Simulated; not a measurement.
Isolated molecules relaxed with PBE0-D4/def2-TZVP; ΔE leaves out vibrations. CCSD(T)/CBS adds triple-zeta CCSD(T) − MP2 to the extrapolated MP2 energy (def2 sets, frozen cores). This one scheme is used for every species, atoms too. Functionals use def2-TZVPP. B3LYP here is the variant with VWN-RPA as its local correlation; programs differ in this. No spin–orbit coupling; open shells (•) take unrestricted orbitals. Spin–orbit coupling would lower the free atoms: a little for C, Cl, O, Si. One conformer a species, not always the lowest.

`C=C1C[Si]1(O)Cl` → 3 C• + Cl• + 5 H• + O• + Si•  (atomization)

```
             level  ΔE (kJ/mol)
         r2SCAN-D4       4478.0
            B2PLYP       4394.4
               PBE       4541.2
             B3LYP       4386.3
CCSD(T)/def2-TZVPP       4322.0
     HF/def2-QZVPP       3217.7
SCS-MP2/def2-QZVPP       4468.1
     MP2/CBS(def2)       4568.2
```

What does CCSD(T)/CBS give? (Best estimate.)

Computed: +4447.9 kJ/mol. The listed levels differ from it by 30.1, -53.5, 93.3, -61.6, -125.9, -1230.2, 20.2, 120.3 kJ/mol.

Largest T1 diagnostic among the species: 0.012.

The D4 term adds +45.2 kJ/mol with B3LYP and +23.8 kJ/mol with PBE0; it sums over pairs of atoms, weighted by their polarisabilities, and B3LYP, whose exchange is more repulsive, gets the larger term. In def2-TZVPP, CCSD(T) changes the Hartree–Fock value by +1111.0 kJ/mol (the triples alone add +81.3 kJ/mol) and MP2 changes it by +1231.3 kJ/mol; breaking electron pairs costs correlation energy, which Hartree–Fock lacks.

For atomizations the MP2-based limit and the directly extrapolated one differ by several kJ/mol either way, and by 10 to 25 for some Ge, Se and Sn compounds, so smaller differences from it don't rank the levels.

Wall times of runs on species here (11 atoms): PBE0-D4/def2-TZVPP single point, 4.1 s; r2SCAN-D4/def2-TZVPP single point, 6.5 s; MP2/def2-QZVPP single point, 34 s; PBE0-D4/def2-TZVP relaxation, 90 s; CCSD(T)/def2-TZVPP single point, 4.6 min. They ran on 4 threads of Arm Neoverse V1. The hosts were shared, and the program was a development build.
